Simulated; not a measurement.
`C[Si](F)(F)F` + `O=C=N[SiH2]F` → `O=C=N[Si](F)(F)F` + `C[SiH2]F`  (redistribution)

Program: an electronic-structure code. Geometries: PBE0-D4/def2-TZVP. ΔE: electronic, gas phase. CBS: MP2 limit from def2 TZ/QZ plus the TZ coupled-cluster correction, frozen cores. Functionals use def2-TZVPP. One conformer a species, not always the lowest.

(1) Is it downhill or uphill in electronic energy at CCSD(T)/CBS, and by how much? (Estimate.)

(2) What do these levels give: revPBE-D4, CAM-B3LYP-D4, r2SCAN, HF/def2-SVP, CCSD(T)/def2-TZVPP, HF/def2-QZVPP? (Estimate.)

Largest T1 diagnostic among the species: 0.015.

## Answers

(1) Computed: Uphill: ΔE = +15.0 kJ/mol.

(2) Computed: revPBE-D4 15.1, CAM-B3LYP-D4 15.7, r2SCAN 14.3, HF/def2-SVP 13.5, CCSD(T)/def2-TZVPP 14.4, HF/def2-QZVPP 11.4 kJ/mol.

Leaving LDA and LC-ωPBE aside and taking each functional with its dispersion term where it has one, the values, not all of them listed here, spread over 5.3 kJ/mol, from B97M-V to BLYP-D4. From BLYP to BHLYP (50 % exact exchange), in def2-TZVPP and without D4, ΔE moves by −3.2 kJ/mol.

Wall-clock times of runs on species here (7 to 8 atoms): revPBE-D4/def2-TZVPP single point (4 runs), 1.3 to 3.4 s each; PBE0-D4/def2-TZVP vibrational analysis (4 runs), 59 s to 1.8 min each. They ran on 2 to 4 threads of AMD EPYC 7R13 (where recorded). Some hosts were shared with other jobs. The program was a development build.
